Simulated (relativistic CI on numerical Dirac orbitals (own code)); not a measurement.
Sensitivity of the levels of Md VI to α and to the nuclear radius

Method of calculation: Dirac-Coulomb-Breit CI, KLI orbitals optimised for each configuration, valence Slater integrals scaled by 0.85, P86 correlation energy added to each configuration, derivatives by finite differences, QED left out (own radial code, finite nucleus).

Configurations in the expansion (outside the closed core [Xe] 4f14 5d10): 5f¹⁰6s²6p⁶, 5f¹²6s²6p⁴, 5f⁹6s²6p⁶7s, 5f¹²6p⁶, 5f¹¹6s6p⁶. The list is cut by size and lacks configurations that can hold low levels.

With x = (α/α₀)² − 1 an excitation energy changes as ω = ω₀ + qx; K = 2q/ω₀ is the relative enhancement. Terms are leading LS components, so labels can repeat. The field-shift factor is F = δν/δ⟨r²⟩ for the transition from the lowest level.

Lowest level 5f¹⁰6s²6p⁶ ⁵I8.

| Level | ω₀ (cm⁻¹) | q (cm⁻¹) | K | F (GHz/fm²) |
| --- | --- | --- | --- | --- |
| 5f¹⁰6s²6p⁶ ³G5 | 13100.7 | -1748 | -0.267 | 1.83 |
| 5f¹⁰6s²6p⁶ ⁵I7 | 14562.1 | 13340 | 1.83 | 6.82 |
| 5f¹⁰6s²6p⁶ ³D2 | 15780.2 | -3035 | -0.385 | 1.94 |
| 5f¹⁰6s²6p⁶ ³H6 | 16844.2 | 4749 | 0.564 | 4.59 |
| 5f¹⁰6s²6p⁶ ³F4 | 21795.1 | 1504 | 0.138 | 4.45 |
| 5f¹⁰6s²6p⁶ ³F4 | 23599.4 | 4098 | 0.347 | 5.57 |
| 5f¹⁰6s²6p⁶ ³K8 | 24642.1 | 9764 | 0.792 | 7.56 |
| 5f¹⁰6s²6p⁶ ⁵I5 | 24957.2 | 14800 | 1.19 | 9.16 |
| 5f¹⁰6s²6p⁶ ⁵G6 | 27534.3 | 12540 | 0.911 | 8.78 |
| 5f¹⁰6s²6p⁶ ⁵S2 | 27846.5 | 8608 | 0.618 | 7.71 |
| 5f¹⁰6s²6p⁶ ³G4 | 28405.8 | 8135 | 0.573 | 7.65 |
| 5f¹⁰6s²6p⁶ ⁵F3 | 29703.4 | 12240 | 0.824 | 9.18 |
| 5f¹⁰6s²6p⁶ ³D1 | 30512.6 | 11380 | 0.746 | 9.09 |
| 5f¹⁰6s²6p⁶ ⁵G5 | 32029.7 | 13670 | 0.853 | 9.93 |
| 5f¹⁰6s²6p⁶ ³L9 | 32610.1 | 10140 | 0.622 | 9.13 |
| 5f¹⁰6s²6p⁶ ³F2 | 33576.5 | 6019 | 0.359 | 7.96 |
| 5f¹⁰6s²6p⁶ ³K7 | 34323.6 | 13520 | 0.788 | 10.5 |
| 5f¹⁰6s²6p⁶ ⁵I4 | 35696.7 | 13940 | 0.781 | 10.8 |
| 5f¹⁰6s²6p⁶ ⁵G3 | 36832.1 | 11620 | 0.631 | 10.3 |
| 5f¹⁰6s²6p⁶ ³H6 | 38216.3 | 19050 | 0.997 | 12.8 |
| 5f¹⁰6s²6p⁶ ³M10 | 38461.7 | 10580 | 0.55 | 10.3 |
| 5f¹⁰6s²6p⁶ ⁵G5 | 40664.5 | 18820 | 0.926 | 13.2 |
| 5f¹⁰6s²6p⁶ ³K6 | 40741.7 | 15860 | 0.779 | 12.4 |

At this charge configurations can still be misplaced by up to about 7 % of their energy. Levels and lines within the n = 5 or 6 shells can be off by up to 10 % or somewhat more, and those that change n by about 2 %, since core polarisation is missing.
